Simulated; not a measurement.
Question: Species: Fr3+. Configuration: [Hg] 6p4. All-electron calculation, Dirac Kohn-Sham, PW91, spin-unpolarised, spherical densities, point nucleus; open shells fill j = l - 1/2 first. Program: a radial shooting solver on a logarithmic mesh with Libxc functionals. Some entries of the table are withheld. Estimate them.

orbital  occ.  eigenvalue (hartree)  r(max) (bohr)
1s1/2       2             -3720.749       0.008939
2s1/2       2             -680.7877        0.05273
2p1/2       2             -655.1584            (1)
2p3/2       4             -548.1826            (2)
3s1/2       2             -168.6539         0.1485
3p1/2       2                   (3)         0.1380
3p3/2       4                   (4)         0.1546
3d3/2       4             -114.0951         0.1195
3d5/2       6             -109.0393         0.1239
4s1/2       2             -41.55968         0.3320
4p1/2       2                   (5)         0.3287
4p3/2       4                   (6)         0.3617
4d3/2       4                   (7)         0.3509
4d5/2       6                   (8)         0.3606
4f5/2       6             -10.10434         0.3121
4f7/2       8              -9.82423         0.3165
5s1/2       2              -9.12409         0.7047
5p1/2       2                   (9)           (10)
5p3/2       4                  (11)           (12)
5d3/2       4              -3.21553         0.8927
5d5/2       6              -3.03179         0.9186
6s1/2       2              -1.99034          1.564
6p1/2       2              -1.49145          1.734
6p3/2       2              -1.28998          1.927
7s1/2       0              -0.70162          3.548
5f5/2       0              -0.59909          1.533
5f7/2       0              -0.58939          1.575

Answer: 
(1) 2p1/2 r(max) (bohr): 0.03815
(2) 2p3/2 r(max) (bohr): 0.04646
(3) 3p1/2 eigenvalue (hartree): -157.0567
(4) 3p3/2 eigenvalue (hartree): -132.7820
(5) 4p1/2 eigenvalue (hartree): -36.43436
(6) 4p3/2 eigenvalue (hartree): -30.29239
(7) 4d3/2 eigenvalue (hartree): -22.03764
(8) 4d5/2 eigenvalue (hartree): -20.89552
(9) 5p1/2 eigenvalue (hartree): -7.24338
(10) 5p1/2 r(max) (bohr): 0.7310
(11) 5p3/2 eigenvalue (hartree): -5.92507
(12) 5p3/2 r(max) (bohr): 0.8042

Cost: the calculation behind this took 0.27 s of wall time on one thread (processor not recorded).
